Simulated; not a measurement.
Values are calculated unless marked as measured or tabulated.
Cf, configuration [Rn] 5f10 7s2. Level of theory: Dirac Kohn-Sham, PBE, spin-unpolarised, spherical densities, finite nucleus; open shells are shared between the two j in proportion to 2j + 1; Fermi nuclear charge, rms radius 5.84 fm (estimated from 0.836 A^(1/3) + 0.57 fm) (a radial shooting solver on a logarithmic mesh with Libxc functionals). Some entries of the table are withheld. Estimate them.

orbital     occ.  eigenvalue (hartree)  <r> (bohr)  r(max) (bohr)
1s1/2          2                   (1)     0.01240       0.007213
2s1/2          2             -950.2801     0.05117        0.04398
2p1/2          2             -919.6612     0.04100        0.03075
2p3/2          4             -726.1466     0.05209        0.04050
3s1/2          2             -244.6245         (2)         0.1246
3p1/2          2             -230.3436      0.1250         0.1148
3p3/2          4             -185.0205      0.1448         0.1340
3d3/2          4             -162.4129      0.1244         0.1025
3d5/2          6             -153.5700      0.1301         0.1075
4s1/2          2             -64.53023      0.2887         0.2764
4p1/2          2             -57.90608      0.2858         0.2716
4p3/2          4             -45.71762      0.3239         0.3081
4d3/2          4                   (3)      0.3182         0.2949
4d5/2          6                   (4)      0.3293         0.3050
4f5/2          6             -19.16971      0.3131         0.2556
4f7/2          8             -18.57011      0.3185         0.2600
5s1/2          2             -14.67185      0.5902         0.5649
5p1/2          2             -11.96734      0.6090            (5)
5p3/2          4              -8.87175      0.6896            (6)
5d3/2          4              -4.90129      0.7580         0.6915
5d5/2          6              -4.44113      0.7859         0.7147
6s1/2          2              -2.04956       1.306          1.190
6p1/2          2              -1.25473       1.461          1.292
6p3/2          4              -0.78119       1.743          1.508
5f5/2    4.28571                   (7)       1.180         0.8633
7s1/2          2              -0.14632       3.943          3.295
5f7/2    5.71429                   (8)       1.235         0.8818

Answer. 
(1) 1s1/2 eigenvalue (hartree): -4965.083
(2) 3s1/2 <r> (bohr): 0.1336
(3) 4d3/2 eigenvalue (hartree): -35.20578
(4) 4d5/2 eigenvalue (hartree): -33.01787
(5) 5p1/2 r(max) (bohr): 0.5772
(6) 5p3/2 r(max) (bohr): 0.6504
(7) 5f5/2 eigenvalue (hartree): -0.17937
(8) 5f7/2 eigenvalue (hartree): -0.12008

The calculation behind this took 0.2 s of wall time on one thread (processor not recorded).
